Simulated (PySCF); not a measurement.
**Magnetic susceptibility: `C=[P@]12CC[C@H](CC1)C2`, C7H13P**

Geometry:
| atom | x (Å) | y (Å) | z (Å) |
| --- | --- | --- | --- |
| C1 | 2.796 | -0.210 | 0.014 |
| P2 | 1.112 | -0.095 | -0.188 |
| C3 | 0.407 | 1.399 | 0.605 |
| C4 | -1.093 | 1.370 | 0.278 |
| C5 | -1.387 | 0.081 | -0.508 |
| C6 | -1.287 | -1.151 | 0.408 |
| C7 | 0.195 | -1.375 | 0.747 |
| C8 | -0.247 | -0.058 | -1.503 |
| H9 | 3.175 | -1.160 | -0.359 |
| H10 | 3.306 | 0.630 | -0.453 |
| H11 | 0.902 | 2.292 | 0.219 |
| H12 | 0.618 | 1.345 | 1.675 |
| H13 | -1.363 | 2.229 | -0.339 |
| H14 | -1.699 | 1.410 | 1.184 |
| H15 | -2.375 | 0.132 | -0.974 |
| H16 | -1.690 | -2.018 | -0.118 |
| H17 | -1.884 | -1.006 | 1.309 |
| H18 | 0.420 | -1.247 | 1.808 |
| H19 | 0.544 | -2.368 | 0.458 |
| H20 | -0.297 | -0.978 | -2.086 |
| H21 | -0.160 | 0.794 | -2.178 |

Level of theory: GIAO KT3/pcSseg-1 magnetisability, rotational g tensor and spin-rotation constants, non-relativistic, gas phase in PySCF 2.14.0. Geometry: GFN2-xTB.

Question: How diamagnetic is it, and how anisotropic?

Answer: Isotropic -1556 × 10⁻³⁰ J/T², or -93.7 × 10⁻⁶ cm³/mol; principal values -1668, -1532, -1469 × 10⁻³⁰ J/T², anisotropy 176 × 10⁻³⁰ J/T² (root of half the summed squared differences of the principal values). The susceptibility is in cgs units.

Question: Split it along the inertial axes a, b, c into diamagnetic and paramagnetic parts about the centre of mass, with the quadrupole moment.

Answer: 
| axis | χ (10⁻⁶ cm³/mol) | diamagnetic (10⁻⁶ cm³/mol) | paramagnetic (10⁻⁶ cm³/mol) | summed x² of all electrons (Å²) | quadrupole Θ (D Å) |
| --- | --- | --- | --- | --- | --- |
| a | -98.8 | -585.9 | 487.0 | 147.2 | -9.43 |
| b | -92.3 | -856.0 | 763.7 | 83.5 | +7.12 |
| c | -90.0 | -978.9 | 888.9 | 54.6 | +2.30 |

Anisotropies 2χaa − χbb − χcc = -15.4 and 2χbb − χaa − χcc = +4.3 × 10⁻⁶ cm³/mol. Θ is traceless in Buckingham's convention.

Question: And the rotational g tensor?

Answer: 
```
axis  rotational constant (GHz)        g  nuclear part  electronic part
   a                     2.8098  -0.0016        0.6413          -0.6429
   b                     1.7266  -0.0142        0.6053          -0.6195
   c                     1.4759  -0.0117        0.6046          -0.6163
```
Asymmetric top; isotopes 12C, 1H, 31P; no vibrational averaging.

Timing: the PySCF run behind this (21 atoms in its input) took 79 s (wall time) on one thread of Arm Neoverse V1, with a peak memory of 0.78 GiB. The host was shared with other jobs, which can slow a run.
